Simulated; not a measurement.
## Molecular dynamics of CH$_{5}$BrFNSi

Input:

```yaml
crystal:
  periodic: [false, false, false]
  atoms:
    - { symbol: C, position_ang: [-1.179506, -0.041377, -0.546262] }
    - { symbol: "N", position_ang: [0.146496, -0.558231, -0.251561] }
    - { symbol: Si, position_ang: [1.34808, 0.080902, 1.003595] }
    - { symbol: F, position_ang: [0.310514, 1.048165, 1.821418] }
    - { symbol: Br, position_ang: [2.795059, 1.514275, 0.015785] }
    - { symbol: H, position_ang: [-1.134593, 0.753561, -1.310103] }
    - { symbol: H, position_ang: [-1.850946, -0.836924, -0.901571] }
    - { symbol: H, position_ang: [-1.596376, 0.399535, 0.369347] }
    - { symbol: H, position_ang: [0.593209, -1.041766, -1.032526] }
    - { symbol: H, position_ang: [0.651063, -1.369341, 0.83478] }
basis:
  gaussian: { orbitals: def2-SVP }
hamiltonian:
  xc: pbe0
  dispersion: d4
md:
  timestep: 0.5
  n_steps: 200
  ensemble: nve
  temperature: 100.0
  initial_velocities: maxwell_boltzmann
  seed: 9841
```

Launched with:

```bash
$ dft run input.yaml --threads 2 --pin off --max-ram 3072MiB --backend cpu --events-out ev --progress --plain --runs-dir out
```

It starts at the highest image of a converged band. Of that band: Neighbouring images differ by up to 2.1 eV, so the band resolves the path poorly. A vibrational analysis at the climbing image gives one clearly imaginary mode, 1454i cm⁻¹: a first-order saddle point.

Output, in part (step lines, the closing report, with atoms numbered from 0):

```
md step     0: t =     0.00 fs  T =   100.0 K  F+E_penalty+E_count = -83218.22363624 eV  E_kin = 0.103408 eV  conserved = -83218.12022824 eV  (28 SCF iters)
md step     1: t =     0.50 fs  T =    98.3 K  F+E_penalty+E_count = -83218.22185899 eV  E_kin = 0.101668 eV  conserved = -83218.12019103 eV  (25 SCF iters)
md step     2: t =     1.00 fs  T =    93.7 K  F+E_penalty+E_count = -83218.21695702 eV  E_kin = 0.096862 eV  conserved = -83218.12009482 eV  (24 SCF iters)
md step     3: t =     1.50 fs  T =    87.5 K  F+E_penalty+E_count = -83218.21043262 eV  E_kin = 0.090457 eV  conserved = -83218.11997526 eV  (25 SCF iters)
md step     4: t =     2.00 fs  T =    81.5 K  F+E_penalty+E_count = -83218.20415861 eV  E_kin = 0.084285 eV  conserved = -83218.11987392 eV  (25 SCF iters)
md step     5: t =     2.50 fs  T =    77.3 K  F+E_penalty+E_count = -83218.19972601 eV  E_kin = 0.079902 eV  conserved = -83218.11982390 eV  (24 SCF iters)
md step     6: t =     3.00 fs  T =    75.5 K  F+E_penalty+E_count = -83218.19792142 eV  E_kin = 0.078082 eV  conserved = -83218.11983935 eV  (24 SCF iters)
md step     7: t =     3.50 fs  T =    76.0 K  F+E_penalty+E_count = -83218.19850537 eV  E_kin = 0.078595 eV  conserved = -83218.11991077 eV  (25 SCF iters)
[... lines left out ...]
Total energy: -83218.88651954 eV, -3058.2376718059 hartree
Atom 0 at    -1.114641     0.035011    -0.620614 Å, force     1.084254     1.292576    -0.852332 eV/Å
Atom 1 at     0.328303    -0.420037    -0.492969 Å, force    -1.342883    -4.485313    -2.972677 eV/Å
Atom 2 at     1.592869     0.189801     1.338394 Å, force    -1.365921    -2.823313     1.374057 eV/Å
Atom 3 at     0.303582     1.068717     1.825791 Å, force    -0.442914     0.617056    -0.020641 eV/Å
Atom 4 at     2.669051     1.422633    -0.022064 Å, force     1.569441     2.140794    -1.845208 eV/Å
Atom 5 at    -1.080147     1.131514    -0.679699 Å, force    -0.119819     0.137444     0.266556 eV/Å
Atom 6 at    -1.568202    -0.256972    -1.604498 Å, force     0.178833    -0.288693     0.796858 eV/Å
Atom 7 at    -1.743993    -0.216148     0.254093 Å, force     0.456886    -0.316359    -0.272444 eV/Å
Atom 8 at     0.904372    -0.201383    -1.378925 Å, force    -1.217731     0.416399     1.654955 eV/Å
Atom 9 at     0.150027    -1.539584    -0.800828 Å, force     1.199853     3.309408     1.870876 eV/Å
Dipole moment:    -0.570866    -0.431584    -0.787712 e Å
```

The steps, from the saved trajectory:

```
time (fs)  T (K)  potential energy less start (eV)  conserved less start (meV/atom)
      0.0    100                             0.000                             0.00
      3.0     76                             0.026                             0.04
      6.0     74                             0.027                             0.02
      9.0     93                             0.007                             0.04
     12.0    243                            -0.147                             0.12
     15.0    807                            -0.733                            -0.24
     18.0   1209                            -1.150                            -0.32
     21.0    902                            -0.829                             0.06
     24.0   1017                            -0.949                            -0.10
     27.0   1054                            -0.980                             0.64
     30.0   1447                            -1.396                            -0.31
     33.0   1113                            -1.046                             0.12
     36.0   1209                            -1.154                            -0.71
     39.0   1202                            -1.148                            -0.83
     42.0    738                            -0.657                             0.21
     45.0   1088                            -1.030                            -0.84
     48.0    999                            -0.938                            -0.78
     51.0    657                            -0.574                             0.18
     54.0   1031                            -0.969                            -0.71
     57.0    650                            -0.572                            -0.31
     60.0    326                            -0.232                             0.13
     63.0    543                            -0.460                            -0.17
     66.0    533                            -0.442                             0.58
     69.0    826                            -0.752                            -0.21
     72.0    636                            -0.554                             0.03
     75.0    521                            -0.433                             0.24
     78.0    813                            -0.741                            -0.41
     81.0    746                            -0.666                             0.15
     84.0   1094                            -1.033                            -0.54
     87.0   1155                            -1.098                            -0.66
     90.0    721                            -0.640                             0.21
     93.0   1173                            -1.118                            -0.83
     96.0   1054                            -0.992                            -0.57
     99.0    776                            -0.697                             0.12
```

The run went to its last step. The conserved energy stayed within 0.98 meV per atom of its start (net change 0.21 meV per atom), so the integration is sound. The kinetic energy rose, since the run started high on the potential surface and went downhill. It ends in pieces (BrFSi + CH5N), so much of that is their flight and rotation, not heat. A run of 0.1 ps of so small a system gives no equilibrium averages. The orbitals stay closed-shell, which can raise the energy where a bond breaks towards radicals; this wasn't checked here.

Between its relaxed ends the band would form N2–H10 and break Si3–H10. These pairs go: N2–H10 1.45 → 1.17 Å, Si3–H10 1.62 → 3.11 Å. In the last frame they stand as after the step (other bonds may differ from the relaxed reactants and products). Also parted: N2–Si3 1.85 → 2.31 Å. It ends as BrFSi + CH5N. Pairs count as bonded within 1.25 times the sum of covalent radii (0.12 Å more for H–H).

Last frame:

```xyz
10
Properties=species:S:1:pos:R:3
C -1.115 0.035 -0.621
N 0.328 -0.420 -0.493
Si 1.593 0.190 1.338
F 0.304 1.069 1.826
Br 2.669 1.423 -0.022
H -1.080 1.131 -0.680
H -1.568 -0.257 -1.605
H -1.744 -0.216 0.254
H 0.904 -0.201 -1.379
H 0.150 -1.540 -0.801
```

The run took 4.2 min on 2 threads of AMD EPYC 9R45 96-Core Processor (Zen 5), on a shared host, peak memory 0.32 GiB.
